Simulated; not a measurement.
CH, charge +1, singlet, at a GFN2-xTB geometry (a state made from the parent by changing its charge); the program with BLYP/6-311G**.

The input:
Input:
```yaml
crystal:
  periodic: [false, false, false]
  atoms:
    - {symbol: C, position_ang: [-0.00000000, -0.00000000, -0.17147693]}
    - {symbol: H, position_ang: [0.00000000, 0.00000000, 1.02886157]}
basis:
  gaussian:
    orbitals: 6-311G__.json
hamiltonian:
  xc: blyp
total_charge: 1
scf: {lower_state_search: full}
```
The basis file holds 6-311G** in the JSON format of the Basis Set Exchange.

Output, abridged:

```
Functional definition: BLYP
190 factors; their error is unknown
mean field evaluation 1: about -1035.2758 eV, gradient 1.7e1 eV
mean field evaluation 2: about -1035.5856 eV, gradient 1.3e1 eV
mean field evaluation 4: about -1036.1138 eV, gradient 8.8e-2 eV
mean field evaluation 8: about -1036.1047 eV, gradient 1.4e-3 eV
mean field -1036.10469707 eV, -38.0761453203 hartree, gradient 6.9e-5 eV, S^2 0.000000; 0 other end points of the search recorded, 0 dependent functions left out
reference -1036.10486615 eV, -38.0761515338 hartree; 3, 3 occupied and 21, 21 virtual orbitals, 190 factors
Total energy: -1036.10486615 eV, -38.0761515338 hartree
```
